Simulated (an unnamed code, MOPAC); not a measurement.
drum (HSn)5(tert-butylSn)O6(HCO2)6, neutral singlet in the gas phase. In the def2 sets core potentials replace the inner electrons of Sn.

Cartesian coordinates (Å):
```xyz
54

Sn     1.7177     0.0024     0.1938
O      0.4075     1.7057     0.0316
Sn    -1.6650     1.9547     0.4379
O     -2.4931    -0.0018     0.2557
Sn    -1.6612    -1.9569     0.4372
O      0.4109    -1.7037     0.0310
O      1.2289     0.0018    -1.8904
Sn     0.3913     1.9472    -2.0945
O     -1.6847     1.6887    -1.6796
Sn    -2.9679    -0.0019    -1.8360
O     -1.6817    -1.6903    -1.6801
Sn     0.3948    -1.9451    -2.0949
O      3.3814     1.4135    -0.3467
O      2.4599     2.7103    -1.9861
C      3.3954     2.3215    -1.2244
H      4.3679     2.8644    -1.3499
O      0.0256     4.1075    -1.7640
O     -1.3249     4.1162     0.0805
C     -0.6537     4.6554    -0.8476
H     -0.6618     5.7758    -0.8588
O     -3.7494     2.6915     0.2815
O     -4.6210     1.3996    -1.3904
C     -4.6545     2.3184    -0.5201
H     -5.6223     2.8783    -0.4500
O     -4.6182    -1.4070    -1.3909
O     -3.7442    -2.6974     0.2810
C     -4.6495    -2.3270    -0.5217
H     -5.6155    -2.8904    -0.4533
O     -1.3172    -4.1174     0.0802
O      0.0328    -4.1065    -1.7648
C     -0.6451    -4.6555    -0.8482
H     -0.6516    -5.7759    -0.8589
O      2.4646    -2.7044    -1.9865
O      3.3844    -1.4052    -0.3479
C      3.3999    -2.3132    -1.2255
H      4.3734    -2.8538    -1.3521
H     -1.6613     2.1645     2.1431
H     -1.6571    -2.1660     2.1426
H      0.3419     2.1103    -3.8046
H     -3.3060    -0.0020    -3.5208
H      0.3453    -2.1083    -3.8049
C      2.1363     0.0006     2.3739
C      2.9264     1.2683     2.7025
C      2.9207    -1.2710     2.7008
C      0.7741     0.0032     3.0706
H      3.1159     1.3023     3.7997
H      3.9038     1.2977     2.1838
H      2.3661     2.1856     2.4307
H      3.8989    -1.3029     2.1836
H      2.3571    -2.1854     2.4257
H      3.1084    -1.3085     3.7983
H      0.1737    -0.8964     2.8267
H      0.1772     0.9053     2.8271
H      0.9251     0.0027     4.1740
```
Charge 0, spin multiplicity 1.

All levels are single points at this geometry (PBE-D3(BJ)/def2-SVP); Pople sets use spherical d functions. Orbital energies aren't observables, and empty levels follow the basis.

```tsv
level	HOMO (eV)	LUMO (eV)	gap (eV)	dipole (D)	vertical IE, Delta-SCF (eV)
CAM-B3LYP-D3(BJ)/def2-SVP in the unnamed code	-8.65	-0.73	7.92	1.73	–
PBE-D3(BJ)/def2-SVP in the unnamed code	-6.23	-2.52	3.71	1.87	–
PBE0-D3(BJ)/def2-SVP in the unnamed code	-7.43	-1.75	5.68	1.81	–
AM1 in MOPAC	-8.13	0.28	8.41	0.56	–
PM3 in MOPAC	-9.73	-1.71	8.02	1.68	–
PM6 in MOPAC	-9.23	-1.05	8.18	1.34	–
PM7 in MOPAC	-7.84	1.46	9.30	0.30	–
```

The unnamed code is an electronic-structure program.
